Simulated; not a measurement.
The protactinium ion Pa87+, configuration [He] 2s2. Calculated with a radial shooting solver on a logarithmic mesh with Libxc functionals: non-relativistic Kohn-Sham, LB94 model potential, spin-polarised, spherical densities, point nucleus; relativity is left out, which matters for an element this heavy.

Radial electron density D(r) = 4 pi r^2 rho(r):

r (bohr),D(r) (e/bohr)
0.001298,8.910
0.001572,12.44
0.001905,17.19
0.002309,23.44
0.002797,31.47
0.003389,41.44
0.004107,53.33
0.004976,66.71
0.005981,80.06
0.007247,92.95
0.008781,102.5
0.01064,106.3
0.01289,102.0
0.01562,89.21
0.01893,69.95
0.02293,49.09
0.02757,33.35
0.0334,25.80
0.04047,27.29
0.04904,32.59
0.05942,34.50
0.072,29.11
0.08724,18.65
0.1057,8.690
0.1271,2.951
0.154,0.6234
0.1865,0.07829
0.226,0.005270

D(r) has 2 maxima, at r = 0.0106, 0.0571 bohr, and minima at 0.0353 bohr, inside which lie 2.07 electrons.

Time and hardware: the calculation behind this needed 0.05 s of wall time on one thread (processor not recorded).
